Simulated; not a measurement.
Molecule: difluoro(diiodo)silane, sum formula SiI2F2 (charge 0, singlet). SMILES: I[Si](I)(F)F

Atoms: F1, Si2, F3, I4, I5. Bonds: F1-Si2, Si2-F3, Si2-I4, Si2-I5.

Optimised bond lengths (Å) and angles (degrees) at several levels: PBE/def2-TZVP with the program; r2SCAN/def2-TZVP with the program; B3LYP-D3(BJ)/def2-TZVP with the program.

| coordinate | PBE/def2-TZVP | r2SCAN/def2-TZVP | B3LYP-D3(BJ)/def2-TZVP |
|---|---|---|---|
| F1-Si2 | 1.599 | 1.580 | 1.584 |
| Si2-F3 | 1.599 | 1.580 | 1.584 |
| Si2-I4 | 2.422 | 2.406 | 2.418 |
| F1-Si2-F3 | 106.8 | 106.8 | 106.8 |
| F1-Si2-I4 | 108.9 | 109.0 | 109.0 |
